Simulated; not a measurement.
Basis sets compared for GaMe2(nacnacH) (C₅H₁₁GaN₂). Total charge 0; singlet. Geometry PBE0-D4/def2-SVP. The program on 4 threads of Arm Neoverse V1 on a shared host; times are rough, and most runs start from earlier orbitals.

| atom | x (Å) | y (Å) | z (Å) |
| --- | --- | --- | --- |
| C1 | 0.747 | -1.301 | -1.990 |
| C2 | -2.355 | -0.249 | -0.835 |
| C3 | 0.942 | 1.844 | 0.808 |
| C4 | 1.136 | 1.072 | 1.958 |
| C5 | 0.716 | -0.256 | 2.089 |
| Ga6 | -0.386 | -0.363 | -0.663 |
| N7 | 0.362 | 1.450 | -0.304 |
| N8 | 0.101 | -0.971 | 1.172 |
| H9 | 1.813 | -1.215 | -1.730 |
| H10 | 0.611 | -0.889 | -3.003 |
| H11 | 0.498 | -2.374 | -2.042 |
| H12 | -2.800 | 0.266 | 0.031 |
| H13 | -2.814 | -1.249 | -0.908 |
| H14 | -2.646 | 0.305 | -1.743 |
| H15 | 0.320 | 2.169 | -1.019 |
| H16 | 1.314 | 2.879 | 0.846 |
| H17 | 1.637 | 1.536 | 2.807 |
| H18 | 0.924 | -0.741 | 3.054 |
| H19 | -0.119 | -1.915 | 1.472 |

Binding counts from free atoms (C triplet, Ga doublet, N quartet, H doublet) in the same basis, without a counterpoise term.

```csv
level,functions,energy (Eh),HOMO (eV),LUMO (eV),binding per atom (eV),wall time
PBE-D4/def2-SVP,185,-2230.4197,-4.73,-1.84,4.26,3.1 s
PBE0-D4/def2-SVP,185,-2230.4938,-5.78,-0.98,4.19,5 s
```

(1) Estimate the rows for PBE-D4/def2-TZVP (with forces), PBE0-D4/def2-TZVP.

Results:

(1) 
| level | functions | energy (Eh) | HOMO (eV) | LUMO (eV) | binding per atom (eV) | wall time |
| --- | --- | --- | --- | --- | --- | --- |
| PBE-D4/def2-TZVP (with forces) | 331 | -2231.0039 | -4.88 | -2.04 | 4.22 | 7.5 s |
| PBE0-D4/def2-TZVP | 331 | -2231.0709 | -5.89 | -1.16 | 4.14 | 12 s |
